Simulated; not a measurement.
The seaborgium ion Sg+, configuration [Rn] 5f14 6d3 7s2.

Method: scalar-relativistic Kohn-Sham, SOGGA, spin-polarised, spherical densities, finite nucleus; open shells are filled with parallel spins first (spin-orbit coupling, left out, can overturn this in heavy ions); Fermi nuclear charge, rms radius 5.97 fm (estimated from 0.836 A^(1/3) + 0.57 fm); computed with a radial shooting solver on a logarithmic mesh with Libxc functionals.

Energy parts (hartree):
total: -40444.2123
kinetic: 51229.4994
electron-nucleus: -105708.2626
Hartree: 14638.6465
exchange-correlation: -604.0956

Orbitals (lengths in bohr, moments of r in powers of bohr; r(max) is where P^2 peaks):
orbital	occ.	eigenvalue (hartree)	r(max)
1s down	1	-6087.819	0.006079
1s up	1	-6087.819	0.006079
2s up	1	-1206.979	0.03814
2s down	1	-1206.977	0.03814
2p up	3	-941.0793	0.03433
2p down	3	-941.0771	0.03433
3s up	1	-318.4083	0.1094
3s down	1	-318.4076	0.1094
3p up	3	-246.8077	0.1161
3p down	3	-246.8069	0.1161
3d up	5	-198.0219	0.09577
3d down	5	-198.0205	0.09577
4s up	1	-88.05606	0.2425
4s down	1	-88.05425	0.2425
4p up	3	-64.82142	0.2668
4p down	3	-64.81974	0.2668
4d up	5	-46.23385	0.2692
4d down	5	-46.23185	0.2692
4f up	7	-28.18072	0.2282
4f down	7	-28.17887	0.2282
5s up	1	-21.59980	0.4874
5s down	1	-21.59554	0.4874
5p up	3	-13.99863	0.5516
5p down	3	-13.99498	0.5516
5d up	5	-7.43129	0.6104
5d down	5	-7.42756	0.6105
6s up	1	-3.67242	0.9985
6s down	1	-3.64853	0.9967
6p up	3	-1.83267	1.220
6p down	3	-1.78481	1.213
5f up	7	-1.42825	0.7037
5f down	7	-1.41606	0.7032
7s up	1	-0.54268	2.429
7s down	1	-0.48376	2.465
6d up	3	-0.46051	1.708
6d down	0	-0.39341	1.693
7p up	0	-0.25947	3.351
7p down	0	-0.22865	3.493

The highest occupied level is 6d up at -12.531 eV. The electron density at the nucleus is 2.338e+07 e/bohr^3 (large components only). For comparison, the ionisation energy in NIST's Atomic Spectra Database is 17.1 eV (semi-empirical). In exact Kohn-Sham theory the highest level is minus the ionisation energy, but local and semilocal functionals leave it too shallow, through self-interaction and a potential that decays too fast; potentials with the right tail come closer. The spin density at the nucleus is -4.93 e/bohr^3 (1s -0.13, 2s -3.65, 3s 1.31, 4s 1.82, 5s 0.89, 6s -78.43, 7s 73.26). The density falls to 0.001 e/bohr^3 at r = 4.43 bohr.

Run time: the run behind this took 0.51 s of wall time on one thread (processor not recorded).
